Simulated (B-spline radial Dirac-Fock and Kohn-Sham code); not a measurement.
# Characteristic X-ray lines: Fr¹⁰⁺

System: francium as Fr¹⁰⁺, [Xe] 4f14 5d9.

Calculated with a radial finite-basis atomic code, using Dirac-Fock ΔSCF + Breit + QED. A line energy is the difference of two single-hole energies; the list is a selection of electric-dipole transitions between resolved j subshells. The model has no electron correlation.

```
        line  energy (keV)  wavelength (Å)
 Kβ2' (K-N3)       100.288         0.12363
Kβ2'' (K-N2)       100.120         0.12384
  Kβ1 (K-M3)        97.464         0.12721
  Kβ3 (K-M2)        96.805         0.12808
  Kα1 (K-L3)        86.101         0.14400
  Kα2 (K-L2)        83.225         0.14897
 Lγ4 (L1-O3)        18.506         0.66998
 Lγ3 (L1-N3)        17.802         0.69646
 Lγ2 (L1-N2)        17.634         0.70310
 Lγ1 (L2-N4)        17.301         0.71665
 Lγ5 (L2-N1)        16.747         0.74033
 Lβ3 (L1-M3)        14.978         0.82777
 Lβ7 (L3-O1)        14.797         0.83790
 Lβ1 (L2-M4)        14.770         0.83943
Lβ15 (L3-N4)        14.425         0.85950
 Lβ4 (L1-M2)        14.319         0.86585
 Lβ6 (L3-N1)        13.872         0.89379
  Lη (L2-M1)        13.248         0.93589
 Lα2 (L3-M4)        11.895          1.0424
  Lℓ (L3-M1)        10.372          1.1953
```
